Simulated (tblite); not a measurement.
Compound: C2H14SSi4.
Atom-mapped SMILES: `[CH3:1][CH2:2][S:3][SiH2:4][SiH:5]([SiH3:6])[SiH3:7]` (hydrogens: H8, H9, H10 on C1; H11, H12 on C2; H13, H14 on Si4; H15 on Si5; H16, H17, H18 on Si6; H19, H20, H21 on Si7)

Structure used (GFN2-xTB), in Å, numbered top down from 1:
```
atom  x, y, z in Å
C1    -3.732   -0.170    0.187
C2    -2.785    0.947    0.578
S3    -1.121    0.340    1.012
Si4   -0.315   -0.221   -0.909
Si5    1.983   -0.255   -0.592
Si6    2.703   -2.136    0.586
Si7    2.786    1.783    0.213
H8    -3.793   -0.908    0.985
H9    -4.726    0.235    0.006
H10   -3.387   -0.665   -0.718
H11   -3.137    1.459    1.474
H12   -2.671    1.674   -0.226
H13   -0.972   -1.478   -1.285
H14   -0.888    0.775   -1.820
H15    2.473   -0.404   -1.986
H16    3.461   -1.768    1.784
H17    1.592   -2.984    1.021
H18    3.586   -2.988   -0.215
H19    2.207    2.933   -0.485
H20    2.487    1.947    1.635
H21    4.240    1.899    0.064
```

Computed values, GFN2-xTB/tblite, gas phase, harmonic and unscaled. Against measured fundamentals such values can be off by several per cent, at times by over 20. Modes of hydrogen on silicon can be 10 to 20 % off. One conformer, not necessarily the lowest. The optimisation stopped once no atom felt more than 0.01 eV/Å.

Lowest wavenumbers of the output (negative numbers stand for imaginary wavenumbers):
```
mode    cm-1
  1     -22.7
  2      18.0
  3      21.2
  4      28.1
  5      49.5
  6      70.9
  7      91.4
  8      94.6
  9     148.9
 10     178.2
 11     234.2
 12     320.1
 13     347.6
 14     360.0
 15     400.4
```

Question: Is this structure a minimum?

Answer: Not by this Hessian. 1 mode is imaginary beyond 20i (23i cm⁻¹), so at this level the point lies at or near a first-order saddle. The curvature is small, so loose convergence or finite differences may be the whole cause.

Question: Which atoms move in the imaginary mode?

Answer: 23i: H17 (Si–H hydrogen) 33 %, H18 (Si–H hydrogen) 32 %, H16 (Si–H hydrogen) 32 %. These are shares of the mass-weighted motion.

Question: What is the remedy?

Answer: Step along that mode in both directions, optimise again with tighter thresholds and repeat the frequencies. The zero-point energy of this point (87.3 kcal/mol) counts the 56 real modes alone, and thermal corrections from it aren't those of a minimum.

The run took 1.2 s wall on one thread of an Arm Neoverse V2, shared host with 96 logical CPUs at a one-minute load of 29. The figure is for the frequency step alone.
